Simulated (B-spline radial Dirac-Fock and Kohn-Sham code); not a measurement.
# Ac¹⁰⁺: scattering cross sections and density moments

System: the Ac¹⁰⁺ ion, configuration 1s2 2s2 2p6 3s2 3p6 3d10 4s2 4p6 4d10 4f14 5s2 5p6 5d10 6s1.

Level of theory: relativistic Hartree-Fock (Dirac-Fock) wave functions, averaged over the configuration; a radial finite-basis atomic code.

| Item | Value |
| --- | --- |
| Sum of ⟨r⟩ | 32.06 bohr |
| Sum of ⟨r²⟩ | 23.23 bohr² |
| Sum of ⟨1/r⟩ | 736.48 per bohr |
| Langevin diamagnetic susceptibility | -18.4 × 10⁻⁶ cm³/mol |
| Lamb shielding (α²/3)Σ⟨1/r⟩ | 13070 ppm |

Coherent scattering is the Thomson cross section weighted by f₀², without anomalous dispersion; incoherent scattering is Klein-Nishina weighted by S. The Lamb formula is the non-relativistic shielding expression. Electron correlation is left out.

| hν (keV) | coherent (b) | incoherent (b) | incoherent per electron (b) |
| --- | --- | --- | --- |
| 1 | 4094 | 0.3458 | 0.00438 |
| 2 | 3933 | 1.256 | 0.0159 |
| 5 | 3130 | 5.097 | 0.0645 |
| 8.0478 | 2358 | 8.943 | 0.113 |
| 10 | 1987 | 11.21 | 0.142 |
| 30 | 572.8 | 24.32 | 0.308 |
| 100 | 90.67 | 31.70 | 0.401 |
| 1000 | 1.316 | 16.47 | 0.209 |

Incoherent scattering overtakes coherent scattering between 100 and 1000 keV.

Values without a named source are computed, but for edge energies of neutral atoms, which are taken from tables.
